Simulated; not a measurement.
Values are calculated unless marked as measured or tabulated.
All-electron atom: the aluminium ion Al3+ in [Ne]. Level of theory: non-relativistic Kohn-Sham, BP86, spin-polarised, spherical densities, point nucleus (a radial shooting solver on a logarithmic mesh with Libxc functionals).

Local quantities along the radius. ELF = 1/(1 + alpha^2) is the electron localisation function; alpha = (tau - tau_W)/tau_unif compares the Pauli kinetic energy density with that of the uniform gas (summed over spins); 4 pi r^2 rho is in e/bohr.

r (bohr),ELF,alpha,4 pi r^2 rho
0.007075,1.000,0.008675,0.7339
0.007788,1.000,0.008895,0.8729
0.008642,1.000,0.009166,1.051
0.009589,1.000,0.009477,1.263
0.01056,1.000,0.009805,1.492
0.01171,1.000,0.01021,1.782
0.01289,1.000,0.01065,2.094
0.01431,1.000,0.01119,2.486
0.01587,1.000,0.01183,2.938
0.01747,1.000,0.01252,3.415
0.01939,1.000,0.01340,4.001
0.02151,1.000,0.01446,4.662
0.02368,1.000,0.01562,5.340
0.02628,1.000,0.01713,6.147
0.02892,1.000,0.01883,6.956
0.03209,1.000,0.02110,7.891
0.03561,0.999,0.02393,8.873
0.0392,0.999,0.02723,9.803
0.04349,0.999,0.03177,10.81
0.04788,0.999,0.03720,11.71
0.05312,0.998,0.04492,12.60
0.05895,0.997,0.05536,13.38
0.06489,0.995,0.06847,13.96
0.072,0.992,0.08818,14.37
0.07989,0.987,0.1165,14.54
0.08794,0.977,0.1541,14.45
0.09758,0.956,0.2140,14.08
0.1074,0.919,0.2959,13.52
0.1192,0.845,0.4284,12.70
0.1322,0.718,0.6261,11.73
0.1456,0.562,0.8836,10.81
0.1615,0.393,1.244,9.876
0.1792,0.272,1.637,9.127
0.1973,0.213,1.919,8.688
0.2189,0.200,2.002,8.549
0.241,0.229,1.836,8.751
0.2674,0.308,1.498,9.292
0.2967,0.433,1.144,10.08
0.3266,0.563,0.8804,10.90
0.3624,0.684,0.6791,11.73
0.3989,0.764,0.5565,12.31
0.4426,0.818,0.4720,12.59
0.4911,0.849,0.4217,12.42
0.5406,0.864,0.3965,11.83
0.5998,0.870,0.3871,10.77
0.6656,0.865,0.3943,9.358
0.7326,0.852,0.4162,7.872
0.8129,0.826,0.4594,6.208
0.8948,0.785,0.5230,4.746
0.9929,0.717,0.6286,3.349
1.102,0.614,0.7923,2.215
1.213,0.487,1.026,1.421
1.346,0.328,1.430,0.8158
1.493,0.183,2.111,0.4308
1.644,0.089,3.193,0.2203
1.824,0.034,5.325,0.09692
2.007,0.012,9.077,0.04132
2.228,0.003,17.37,0.01469

On this mesh the ELF has minima near r = 0.22 bohr, which separate the shells, and maxima near 0.60 (0.87).

Timing: the calculation behind this needed 0.09 s of wall time on one thread (processor not recorded).
